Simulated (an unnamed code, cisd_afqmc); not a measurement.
Species: BH₃, charge 0, singlet. BH3 (SMILES B).
B3LYP-D3(BJ)/def2-TZVP minimum from the unnamed code:
```xyz
4

B      0.0000     0.0000     0.0000
H     -1.1494    -0.1057    -0.2868
H      0.4289    -0.5640     0.9553
H      0.7205     0.6696    -0.6685
```

Atomisation energy term by term, kcal/mol (programs: unnamed code, cisd_afqmc). Radicals and triplets start from unrestricted determinants; spin-orbit coupling is neglected. Cores are frozen in correlated methods. Rows without X2C or -DK are non-relativistic. AFQMC is phaseless with a CISD trial state; ± is one standard error, without the phaseless bias. Outlying blocks are dropped, and bars are widened where a walk drifts. Over all cases where full CI ran beside it in this data, AFQMC minus full CI had a median of +0.1 mEh and passed +0.4 mEh in a tenth of the cases. CBS(X,Y): correlation extrapolated as X^-3, Hartree-Fock from the larger set (Q,5: extrapolated as (X+1)exp(-9√X)). A bracket is a step between two methods taken in the basis named. '+ core + X2C': CCSD(T) terms for core correlation (cc-pwCVTZ) and scalar relativity (cc-pVTZ-DK). Full CI freezes restricted core orbitals, also for open shells; the composite that ends in it estimates full CI at the basis-set limit. For partners of very few electrons the exact lower level stands in for a higher one.

| term | basis | kcal/mol |
|---|---|---|
| Hartree-Fock | CBS(cc-pVQZ,cc-pV5Z) | 231.84 |
| CCSD correlation | CBS(cc-pVQZ,cc-pV5Z) | 47.43 |
| (T) | CBS(cc-pVQZ,cc-pV5Z) | 0.88 |
| CCSDT(Q) - CCSD(T) | cc-pVQZ | 0.02 |
| FCI - CCSDT(Q) | cc-pVDZ | 0.01 |
| core correlation | cc-pwCVTZ | 1.00 |
| scalar relativity | X2C, cc-pVTZ-DK | -0.08 |
| minus zero-point energy | B3LYP-D3(BJ)/def2-TZVP, harmonic | -16.48 |
| sum: D0 |  | 264.6 |

The step beyond CCSD(T) by other levels: FCI in cc-pVDZ 0.03; CCSDTQ in cc-pVDZ 0.02; AFQMC/CISD in cc-pVDZ 0.10 ± 0.06; CCSDT(Q) in cc-pVDZ 0.01; AFQMC/CISD in cc-pVTZ 0.13 ± 0.06; CCSDT(Q) in cc-pVTZ 0.02; AFQMC/CISD in cc-pVQZ 0.02 ± 0.03 kcal/mol.
